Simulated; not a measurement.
Species: Np+. Configuration: [Rn] 5f2 6d1 7s1 7p2 (not the ground configuration).

Calculated with a radial shooting solver on a logarithmic mesh with Libxc functionals: Dirac Kohn-Sham, PBE, spin-unpolarised, spherical densities, point nucleus; open shells fill j = l - 1/2 first.

Energy parts (eV):
part                       energy
total                  -785826.71
kinetic                 970485.01
electron-nucleus      -2033643.48
Hartree                 290596.11
exchange-correlation    -13264.34

Orbitals (lengths in bohr, moments of r in powers of bohr):
\begin{tabular}{lrrrrrrr}
orbital & occ. & eigenvalue (eV) & <r^4> & <r> & <r^2> & <1/r> & small-component weight \\ \hline
1s1/2 & 2 & -118959.3 & 1.843e-07 & 0.01342 & 0.0002534 & 125.5 & 1.31e-01 \\
2s1/2 & 2 & -22324.79 & 0.00002489 & 0.05555 & 0.003728 & 31.79 & 3.09e-02 \\
2p1/2 & 2 & -21528.12 & 0.00001422 & 0.04493 & 0.002565 & 31.65 & 3.10e-02 \\
2p3/2 & 4 & -17486.13 & 0.00002735 & 0.05531 & 0.003729 & 23.07 & 2.61e-02 \\
3s1/2 & 2 & -5672.292 & 0.0008853 & 0.1447 & 0.02413 & 11.54 & 1.06e-02 \\
3p1/2 & 2 & -5311.660 & 0.0007504 & 0.1359 & 0.02167 & 11.43 & 1.06e-02 \\
3p3/2 & 4 & -4377.609 & 0.001208 & 0.1546 & 0.02778 & 9.158 & 9.13e-03 \\
3d3/2 & 4 & -3811.848 & 0.0007629 & 0.1332 & 0.02082 & 9.061 & 9.02e-03 \\
3d5/2 & 6 & -3623.639 & 0.0008738 & 0.1387 & 0.02244 & 8.609 & 8.66e-03 \\
4s1/2 & 2 & -1471.514 & 0.01788 & 0.3143 & 0.1117 & 4.946 & 3.87e-03 \\
4p1/2 & 2 & -1308.793 & 0.01818 & 0.3125 & 0.1113 & 4.829 & 3.77e-03 \\
4p3/2 & 4 & -1063.889 & 0.02800 & 0.3493 & 0.1386 & 4.050 & 3.21e-03 \\
4d3/2 & 4 & -806.3675 & 0.02921 & 0.3456 & 0.1376 & 3.870 & 3.00e-03 \\
4d5/2 & 6 & -761.5099 & 0.03289 & 0.3566 & 0.1463 & 3.712 & 2.86e-03 \\
4f5/2 & 6 & -423.0196 & 0.03444 & 0.3447 & 0.1391 & 3.449 & 2.52e-03 \\
4f7/2 & 8 & -411.2160 & 0.03647 & 0.3501 & 0.1433 & 3.390 & 2.47e-03 \\
5s1/2 & 2 & -345.6392 & 0.3173 & 0.6526 & 0.4761 & 2.202 & 1.26e-03 \\
5p1/2 & 2 & -281.9741 & 0.3791 & 0.6780 & 0.5160 & 2.089 & 1.16e-03 \\
5p3/2 & 4 & -223.0025 & 0.5855 & 0.7560 & 0.6411 & 1.802 & 9.72e-04 \\
5d3/2 & 4 & -129.8081 & 0.9638 & 0.8409 & 0.8021 & 1.585 & 7.82e-04 \\
5d5/2 & 6 & -120.9435 & 1.094 & 0.8678 & 0.8541 & 1.526 & 7.40e-04 \\
5f5/2 & 2 & -22.5545 & 6.434 & 1.243 & 1.842 & 1.054 & 3.79e-04 \\
5f7/2 & 0 & -21.4017 & 7.047 & 1.269 & 1.922 & 1.032 & 3.65e-04 \\
6s1/2 & 2 & -66.7216 & 6.790 & 1.403 & 2.192 & 0.9553 & 3.28e-04 \\
6p1/2 & 2 & -47.3082 & 10.36 & 1.546 & 2.674 & 0.8575 & 2.70e-04 \\
6p3/2 & 4 & -36.4332 & 17.18 & 1.750 & 3.432 & 0.7407 & 2.13e-04 \\
6d3/2 & 1 & -13.7950 & 70.57 & 2.406 & 6.622 & 0.5328 & 1.13e-04 \\
6d5/2 & 0 & -12.8264 & 83.39 & 2.508 & 7.194 & 0.5097 & 1.04e-04 \\
7s1/2 & 1 & -12.7953 & 216.7 & 3.322 & 12.29 & 0.3819 & 6.14e-05 \\
7p1/2 & 2 & -8.5745 & 435.2 & 3.932 & 17.27 & 0.3195 & 4.32e-05 \\
7p3/2 & 0 & -7.1188 & 690.9 & 4.421 & 21.82 & 0.2823 & 3.48e-05 \\
\end{tabular}

The highest occupied level is 7p1/2 at -8.574 eV. The configuration is held as typed, so some empty levels lie below it. The density falls to 0.001 e/bohr^3 at r = 5.30 bohr.

Run time: the run behind this took 0.24 s of wall time on one thread (processor not recorded).
